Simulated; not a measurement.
Reaction (ligand exchange at a Ge–C bond): `[CH3][GeH2][CH]=N` + `C[SiH2]O` → `C[SiH2][O][GeH2][CH3]` + `C=N`

Isolated molecules relaxed with PBE0-D4/def2-TZVP; ΔE leaves out vibrations. CBS: MP2 limit from def2 TZ/QZ plus the TZ coupled-cluster correction, frozen cores. This one scheme is used for every species. For Ge outer-core shells are correlated without core-valence functions, which leaves a few kJ/mol of doubt a bond. Scalar relativity is left out up to krypton. One conformer a species, not always the lowest.

| level | ΔE (kcal/mol) |
| --- | --- |
| MP2/def2-TZVPP | -15.6 |
| MP2/CBS(def2) | -15.1 |

**Question.** What does CCSD(T)/CBS give? (Best estimate.)

**Answer.** The program gave: -15.1 kcal/mol. The listed levels differ from it by -0.5, 0.0 kcal/mol.

Largest T1 diagnostic among the species: 0.012.

From PBE to PBE0 (25 % exact exchange), in def2-TZVPP and without D4, ΔE moves by −1.4 kcal/mol. In def2-TZVPP, CCSD(T) changes the Hartree–Fock value by +4.5 kcal/mol (the triples alone add +0.5 kcal/mol) and MP2 changes it by +4.5 kcal/mol.

CCSD(T)/CBS has its own doubt, a few kJ/mol and more with outer-core shells, so smaller differences from it don't rank the levels.

Wall-clock times of runs on species here (5 to 15 atoms): PBE0-D4/def2-TZVPP single point (4 runs), 0.8 to 6 s each on 2 to 4 threads, plus one NVIDIA H100 GPU for one of the runs; PBE0-D4/def2-TZVP vibrational analysis (2 runs), 11 s to 2.1 min each on 2 threads. They ran on AMD EPYC 7R13 or Arm Neoverse V1 (where recorded). Some hosts and some GPUs were shared, and the program was a development build.
